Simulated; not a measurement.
The numbers below are computed, except where a source is named.
The thorium ion Th65+, 25 electrons, occupied as [Ar] 3d7 (the NIST ground configuration).

Level of theory: Dirac Kohn-Sham, LDA (Slater exchange, Perdew-Wang correlation), spin-unpolarised, spherical densities, finite nucleus; open shells fill j = l - 1/2 first; Fermi nuclear charge, rms radius 5.7848 fm (a radial shooting solver on a logarithmic mesh with Libxc functionals).

Energy parts (hartree):
total: -22372.1406
kinetic: 27738.3469
electron-nucleus: -52864.7402
Hartree: 3027.7746
exchange-correlation: -273.5220

Orbitals (lengths in bohr, moments of r in powers of bohr; r(max) is where P^2 peaks; r(90%) holds 90 % of the orbital's charge):
orbital,occ.,eigenvalue (hartree),r(90%),<r^2>,<r>,r(max)
1s1/2,2,-4194.366,0.0261,0.0002790,0.01411,0.008459
2s1/2,2,-909.1512,0.0920,0.004091,0.05828,0.05015
2p1/2,2,-884.0441,0.0798,0.002825,0.04728,0.03594
2p3/2,4,-756.9543,0.0927,0.003969,0.05711,0.04457
3s1/2,2,-336.6830,0.217,0.02496,0.1474,0.1390
3p1/2,2,-325.9705,0.208,0.02226,0.1380,0.1284
3p3/2,4,-294.4636,0.229,0.02747,0.1539,0.1446
3d3/2,4,-278.3756,0.203,0.02026,0.1320,0.1104
3d5/2,3,-271.6772,0.209,0.02161,0.1367,0.1147

The highest occupied level is 3d5/2 at -7392.7 eV. For comparison, the ionisation energy in NIST's Atomic Spectra Database is 7480 eV (theoretical). In exact Kohn-Sham theory the highest level is minus the ionisation energy, but local and semilocal functionals leave it too shallow, through self-interaction and a potential that decays too fast; potentials with the right tail come closer. The electron density at the nucleus is 5.151e+06 e/bohr^3. Summed over all electrons, <r^2> = 0.3805 bohr^2, which gives a Langevin (diamagnetic) susceptibility term of -0.301 x 10^-6 cm^3/mol. The density falls to 0.001 e/bohr^3 at r = 0.51 bohr.

Beside tabulated values, note that spin-unpolarised runs miss the spin-polarisation part of the exchange energy of open shells.

Run time: the run behind this needed 0.06 s of wall time on one thread (processor not recorded).
